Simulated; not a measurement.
Born–Oppenheimer molecular dynamics of BF$_{3}$H$_{2}$ (6 atoms, charge 0, multiplicity 1). It starts at the highest image of a converged band, a first-order saddle point between two minima.

These are results of an electronic-structure code, RKS PBE0-D4/def2-SVP, not measurements.

* ensemble: NVE (velocity Verlet)
* time step: 0.5 fs
* steps asked: 200
* starting velocities drawn for: 100 K
* seed: 4971

Frames 0.5 fs apart, positions in Å, forces in eV/Å.

Velocities at 25 fs (Å/ps):

```
B 1.07 30.61 -9.77
F -0.21 2.01 -0.41
F -4.85 -5.76 4.88
F 4.37 -5.04 5.10
H 4.82 -60.12 -32.13
H -3.31 -102.26 -43.45
```

```xyz
6
Properties=species:S:1:pos:R:3:forces:R:3 time_fs=25 energy_less_start_eV=-1.570 T=3136
B 0.002 0.118 0.237 -0.34 -0.88 -6.72
F 0.035 0.102 1.456 -0.18 0.27 5.40
F 1.102 0.084 -0.492 0.47 0.35 0.30
F -1.102 0.033 -0.510 0.04 0.40 0.99
H 0.030 -2.372 -0.130 -0.05 -0.06 0.39
H -0.071 -2.389 0.634 0.06 -0.07 -0.37
6
Properties=species:S:1:pos:R:3:forces:R:3 time_fs=25.5 energy_less_start_eV=-1.597 T=3188
B 0.002 0.133 0.231 -0.40 -1.08 -5.99
F 0.035 0.103 1.456 -0.19 0.30 4.98
F 1.099 0.081 -0.489 0.69 0.42 0.13
F -1.100 0.030 -0.508 -0.11 0.47 0.86
H 0.033 -2.402 -0.146 -0.03 -0.06 0.21
H -0.073 -2.440 0.612 0.04 -0.05 -0.19
6
Properties=species:S:1:pos:R:3:forces:R:3 time_fs=26 energy_less_start_eV=-1.623 T=3238
B 0.003 0.148 0.224 -0.46 -1.28 -5.09
F 0.035 0.104 1.457 -0.20 0.34 4.43
F 1.097 0.078 -0.487 0.93 0.49 -0.06
F -1.098 0.028 -0.505 -0.29 0.54 0.70
H 0.035 -2.432 -0.161 0.00 -0.05 0.02
H -0.075 -2.492 0.589 0.01 -0.05 0.00
6
Properties=species:S:1:pos:R:3:forces:R:3 time_fs=26.5 energy_less_start_eV=-1.644 T=3278
B 0.003 0.163 0.216 -0.50 -1.48 -4.08
F 0.035 0.105 1.458 -0.21 0.41 3.80
F 1.095 0.075 -0.484 1.19 0.55 -0.27
F -1.096 0.026 -0.502 -0.48 0.60 0.53
H 0.037 -2.462 -0.176 0.03 -0.02 -0.16
H -0.076 -2.543 0.566 -0.02 -0.05 0.18
6
Properties=species:S:1:pos:R:3:forces:R:3 time_fs=27 energy_less_start_eV=-1.655 T=3299
B 0.003 0.177 0.207 -0.54 -1.68 -2.99
F 0.035 0.106 1.460 -0.23 0.49 3.11
F 1.093 0.073 -0.482 1.46 0.60 -0.48
F -1.094 0.023 -0.499 -0.69 0.66 0.34
H 0.040 -2.493 -0.191 0.05 0.00 -0.29
H -0.078 -2.595 0.544 -0.04 -0.07 0.30
6
Properties=species:S:1:pos:R:3:forces:R:3 time_fs=27.5 energy_less_start_eV=-1.654 T=3297
B 0.003 0.191 0.198 -0.57 -1.87 -1.88
F 0.035 0.107 1.462 -0.24 0.59 2.42
F 1.091 0.070 -0.480 1.72 0.64 -0.69
F -1.092 0.021 -0.496 -0.92 0.70 0.14
H 0.042 -2.523 -0.207 0.06 0.02 -0.35
H -0.079 -2.646 0.523 -0.05 -0.08 0.35
6
Properties=species:S:1:pos:R:3:forces:R:3 time_fs=28 energy_less_start_eV=-1.639 T=3268
B 0.003 0.205 0.188 -0.59 -2.06 -0.79
F 0.034 0.109 1.465 -0.25 0.69 1.74
F 1.089 0.068 -0.477 1.99 0.67 -0.90
F -1.090 0.019 -0.494 -1.15 0.74 -0.06
H 0.045 -2.554 -0.225 0.05 0.03 -0.31
H -0.081 -2.698 0.502 -0.05 -0.07 0.32
6
Properties=species:S:1:pos:R:3:forces:R:3 time_fs=28.5 energy_less_start_eV=-1.610 T=3211
B 0.003 0.218 0.177 -0.59 -2.23 0.25
F 0.034 0.110 1.467 -0.26 0.81 1.10
F 1.088 0.065 -0.475 2.24 0.69 -1.09
F -1.088 0.017 -0.491 -1.39 0.76 -0.26
H 0.047 -2.584 -0.242 0.04 0.02 -0.20
H -0.083 -2.750 0.482 -0.03 -0.05 0.20
6
Properties=species:S:1:pos:R:3:forces:R:3 time_fs=29 energy_less_start_eV=-1.567 T=3128
B 0.003 0.230 0.167 -0.58 -2.39 1.22
F 0.034 0.112 1.470 -0.27 0.92 0.52
F 1.087 0.063 -0.473 2.47 0.71 -1.27
F -1.087 0.015 -0.488 -1.63 0.78 -0.46
H 0.050 -2.614 -0.260 0.01 -0.02 -0.03
H -0.085 -2.803 0.463 0.00 0.00 0.03
6
Properties=species:S:1:pos:R:3:forces:R:3 time_fs=29.5 energy_less_start_eV=-1.511 T=3022
B 0.002 0.242 0.157 -0.54 -2.53 2.09
F 0.034 0.113 1.473 -0.27 1.03 -0.01
F 1.086 0.061 -0.471 2.66 0.72 -1.43
F -1.085 0.013 -0.485 -1.86 0.79 -0.65
H 0.053 -2.645 -0.279 -0.03 -0.07 0.15
H -0.087 -2.855 0.444 0.04 0.06 -0.15
6
Properties=species:S:1:pos:R:3:forces:R:3 time_fs=30 energy_less_start_eV=-1.447 T=2898
B 0.002 0.254 0.147 -0.48 -2.66 2.86
F 0.033 0.115 1.476 -0.28 1.14 -0.47
F 1.085 0.058 -0.469 2.82 0.73 -1.56
F -1.084 0.012 -0.482 -2.07 0.79 -0.83
H 0.056 -2.675 -0.297 -0.06 -0.12 0.32
H -0.088 -2.907 0.424 0.07 0.12 -0.32
6
Properties=species:S:1:pos:R:3:forces:R:3 time_fs=30.5 energy_less_start_eV=-1.378 T=2765
B 0.001 0.265 0.139 -0.39 -2.78 3.52
F 0.033 0.117 1.479 -0.28 1.24 -0.86
F 1.085 0.056 -0.468 2.93 0.75 -1.66
F -1.083 0.010 -0.479 -2.26 0.79 -0.99
H 0.059 -2.706 -0.314 -0.09 -0.17 0.45
H -0.090 -2.959 0.403 0.10 0.18 -0.45
```

Of the whole run (100 fs, mean temperature of the second half 2781 K): The conserved energy stayed within 0.24 meV per atom of its start (net change -0.06 meV per atom), so the integration is sound. The kinetic energy rose, since the run started high on the potential surface and went downhill. It ends in pieces (BF3 + H2), so much of that is their flight and rotation, not heat. A run of 0.1 ps of so small a system gives no equilibrium averages. The orbitals stay closed-shell, which can raise the energy where a bond breaks towards radicals; this wasn't checked here.

Run time: 5.2 min on 1 thread of Arm Neoverse V1 (shared host), peak memory 0.11 GiB.
